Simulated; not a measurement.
Species: neutral oganesson. Configuration: [Rn] 5f14 6d10 7s2 7p6 (a chosen configuration; the ground configuration is not known). All-electron calculation, Dirac Kohn-Sham, LDA (Slater exchange, VWN5 correlation), spin-unpolarised, spherical densities, point nucleus. Program: a radial shooting solver on a logarithmic mesh with Libxc functionals.

Unscreened Slater integrals over Kohn-Sham orbitals (hartree). Large and small components are both included.

| integral | value |
|---|---|
| F0(7p3/2,7p3/2) | 0.30385 |
| F2(7p3/2,7p3/2) | 0.16338 |
| F0(7p3/2,7p1/2) | 0.34850 |
| G2(7p3/2,7p1/2) | 0.14188 |
| F0(7p3/2,7s1/2) | 0.36162 |
| G1(7p3/2,7s1/2) | 0.13474 |
| F0(7p3/2,6d5/2) | 0.37694 |
| F2(7p3/2,6d5/2) | 0.12024 |
| G1(7p3/2,6d5/2) | 0.041826 |
| G3(7p3/2,6d5/2) | 0.036009 |
| F0(7p1/2,7p1/2) | 0.43289 |
| F0(7p1/2,7s1/2) | 0.46342 |
| G1(7p1/2,7s1/2) | 0.31248 |
| F0(7p1/2,6d5/2) | 0.50399 |
| G3(7p1/2,6d5/2) | 0.11922 |
| F0(7s1/2,7s1/2) | 0.50330 |
| F0(7s1/2,6d5/2) | 0.56146 |
| G2(7s1/2,6d5/2) | 0.20060 |
| F0(6d5/2,6d5/2) | 0.66950 |
| F2(6d5/2,6d5/2) | 0.36097 |
| F4(6d5/2,6d5/2) | 0.24559 |

Run time: the calculation behind this needed 0.25 s on one thread (processor not recorded).
